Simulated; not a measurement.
The cadmium ion Cd3+, configuration [Kr] 4d9 (the NIST ground configuration). Calculated with a radial shooting solver on a logarithmic mesh with Libxc functionals: Dirac Kohn-Sham, PBE, spin-unpolarised, spherical densities, point nucleus; open shells fill j = l - 1/2 first.

Normalised radial functions P(r) = r R(r) (large component), r in bohr:

```
   r/bohr * 3d3/2, o 3d5/2 (the largest magnitude, 1.76, reaches the edge; | marks zero, & curves that meet)
 0.003772 &
 0.005031 &
  0.00671 &
 0.008878 &
  0.01184 &
  0.01579 &
   0.0209 |&
  0.02787 |&
  0.03717 |  &
  0.04919 |    o*
   0.0656 |         o*
   0.0875 |                 &
   0.1158 |                           o*
   0.1544 |                                       o*
   0.2059 |                                                  &
   0.2725 |                                                      &
   0.3634 |                                                &
   0.4809 |                                 *o
   0.6414 |                 &
   0.8554 |      &
    1.132 | &
     1.51 &
    2.013 &
    2.664 &
    3.553 &
    4.739 &
     6.27 &
    8.363 &
```

3d3/2: eigenvalue -433.45 eV, 0 radial nodes, <r> = 0.333 bohr, 90 % of the charge inside 0.526 bohr. 3d5/2: eigenvalue -426.46 eV, 0 radial nodes, <r> = 0.336 bohr, 90 % of the charge inside 0.531 bohr.

Run time: the run behind this took 0.15 s (wall time) on one thread (processor not recorded).
